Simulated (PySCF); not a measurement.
Run record: excited-state job, `CSC1=PC=NN1`.

Method: TDDFT B3LYP/def2-SVPD, vertical, gas phase, core orbitals frozen in the response (PySCF 2.14.0, density-fitted response routines). Geometry: GFN2-xTB. The command runs a driver script over a list of jobs; the input below is this job's line of settings and its coordinates in Å.

Command:
```bash
OMP_NUM_THREADS=1 python probes_run.py task.json out
```

Input:
```
{"job": {"kind": "uv", "xc": "B3LYP", "basis": "def2-SVPD", "nstates": 8, "ntriplets": 3}, "charge": 0, "multiplicity": 1}
C     -2.357592    -0.500899     0.382025
S     -1.417304     1.030837     0.601814
C      0.198882     0.405376     0.399736
N      1.238027     1.262111     0.496419
N      2.446541     0.749999     0.338189
C      2.363339    -0.531245     0.113788
P      0.743808    -1.220237     0.078541
H     -3.406553    -0.244618     0.492083
H     -2.164190    -0.899603    -0.610420
H     -2.056428    -1.213536     1.145199
H      1.143078     2.251651     0.678067
H      3.269590    -1.090522    -0.035059
```

Question: Give the output.

Answer: 
```
coarse grid: 11736 points
cycle   1  E = -965.8594681800  dE =  1.143e+00  |g| = 3.439e-01  |ddm| = 5.807e+00
cycle   2  E = -965.8088846979  dE =  5.058e-02  |g| = 5.700e-01  |ddm| = 1.560e+00
cycle   3  E = -965.8896135258  dE = -8.073e-02  |g| = 1.118e-01  |ddm| = 8.317e-01
cycle   4  E = -965.8924066132  dE = -2.793e-03  |g| = 5.035e-02  |ddm| = 2.143e-01
cycle   5  E = -965.8930813602  dE = -6.747e-04  |g| = 1.100e-02  |ddm| = 7.974e-02
cycle   6  E = -965.8931087811  dE = -2.742e-05  |g| = 3.272e-03  |ddm| = 1.811e-02
cycle   7  E = -965.8931112269  dE = -2.446e-06  |g| = 9.677e-04  |ddm| = 6.203e-03
final grid: 106144 points
cycle   8  E = -966.0016120134  dE = -2.884e-05  |g| = 5.652e-03  |ddm| = 9.429e-02
cycle   9  E = -966.0016004627  dE =  1.155e-05  |g| = 8.836e-03  |ddm| = 2.074e-02
cycle  10  E = -966.0016194251  dE = -1.896e-05  |g| = 1.528e-03  |ddm| = 1.337e-02
cycle  11  E = -966.0016200272  dE = -6.021e-07  |g| = 2.721e-04  |ddm| = 2.675e-03
cycle  12  E = -966.0016200455  dE = -1.832e-08  |g| = 7.215e-05  |ddm| = 6.684e-04
cycle  13  E = -966.0016200466  dE = -1.060e-09  |g| = 3.894e-05  |ddm| = 1.712e-04
cycle  14  E = -966.0016200470  dE = -4.043e-10  |g| = 1.413e-05  |ddm| = 6.753e-05
converged SCF energy = -966.0016200470

Static polarisability (au): isotropic 94.581, principal 61.711 98.555 123.477

Singlet excitations
state   eV       nm        f      main configurations
  1   4.7123    263.1   0.00024   H->L+1 0.97
  2   4.9067    252.7   0.20285   H->L 0.94
  3   5.3197    233.1   0.01140   H->L+2 0.77, H-1->L 0.20
  4   5.5372    223.9   0.00381   H->L+3 0.93
  5   5.5755    222.4   0.00448   H-2->L 0.95
  6   5.6722    218.6   0.00037   H->L+4 0.84
  7   5.9900    207.0   0.00449   H-1->L+1 0.52, H->L+5 0.39
  8   6.0359    205.4   0.00444   H->L+5 0.44, H-1->L+1 0.43

Triplet excitations (Tamm-Dancoff, eV): 3.5527 4.4557 4.4944
```

The SCF starts on a coarse grid where the log names one; the energy can jump when the final grid takes over, and dE then counts from the start density on the new grid. H and L stand for HOMO and LUMO; the number after each pair is its weight.

Question: Give S1 in cm⁻¹ and kJ/mol.

Answer: 4.7123 eV × 8065.54 = 38007 cm⁻¹; × 96.485 = 454.7 kJ/mol.

Main results: HOMO -6.12 eV, LUMO -0.79 eV; lowest singlet 4.71 eV; lowest triplet 3.55 eV (Tamm–Dancoff); mean polarisability 94.6 au.

Rough CPU time on one thread of a shared machine: about 80 s (grids of density and orbitals included).

One conformer stands for the species.
Labels such as C1 count atoms from 1, the log's own numbers from 0.

Time and hardware: the TDDFT B3LYP/def2-SVPD run behind this (12 atoms in its input) needed 92 s of wall time on one thread (processor not recorded).
